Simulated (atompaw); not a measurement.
hafnium (Hf): PAW (atompaw) pseudisation with PBEsol, scalar-relativistic reference atom.

```json
{
 "Element": "Hf (Z = 72)",
 "Generator": "atompaw 4.2.0.5",
 "Type": "PAW",
 "Functional": "PBEsol",
 "Relativity": "scalar-relativistic",
 "Frozen core": "[Kr] 4d10 4f14",
 "Valence charge": "12",
 "Reference configuration": "5s2 5p6 5d2 6s2 6p0",
 "Partial waves": "5s (bound): rc 2.10 bohr; 6s (bound): rc 3.00 bohr; 5p (bound): rc 1.95 bohr; 6p (bound, empty): rc 3.00 bohr; 5d (bound): rc 3.00 bohr; 5d channel at 0.45 Ry: rc 3.00 bohr",
 "Local potential": "troulliermartins scheme with l = 3 at 0 Ry, radius 2.20 bohr",
 "Core correction": "smooth core density matched at 2.35 bohr",
 "Augmentation charge": "sinc compensation charge, radius 1.36 bohr; PAW radius 3.00 bohr; waves and projectors: custom polynom vanderbiltortho"
}
```

All-electron outer shells of the reference configuration (PBEsol, scalar-relativistic, ld1.x):

| shell | level (eV) | outermost node (bohr) | outermost maximum (bohr) |
| --- | --- | --- | --- |
| 4d | -206.51 | 0.23 | 0.47 |
| 5s | -67.04 | 0.55 | 1.01 |
| 5p | -35.59 | 0.60 | 1.16 |
| 4f | -16.86 | – | 0.45 |
| 6s | -5.13 | 1.37 | 2.89 |
| 5d | -2.71 | 0.67 | 1.69 |
| 6p | -1.37 | 1.66 | 4.05 |

Task: Estimate the cutoffs (Ry, on a coarse ladder) from which the occupation-weighted sum of valence levels, in a spherical-Bessel basis at the reference potential, stays within 10 and 1 mRy of its value at 400 Ry.

Result: 21 Ry and 35 Ry.

Task: What does a ghost test show?

Result: No extra level below or beside the all-electron valence levels (s, p, d, f tested). The logarithmic derivative shows an extra or strongly shifted pseudo pole above the reference energy (s near 1.07 Ry, p near 1.38 Ry).

Task: Is the overlap operator S = 1 + Σ q|β⟩⟨β| positive definite (Bessel basis up to 400 Ry)?

Result: Yes: its lowest eigenvalue is 0.06 (s channel).

Task: Which valence shell sets the plane-wave cutoff?

Result: 5p: its level needs 21 Ry to come within 1 mRy, against 15 Ry for 5s.

Timing: the atompaw run behind this took 17 s of wall time on one thread (processor not recorded).
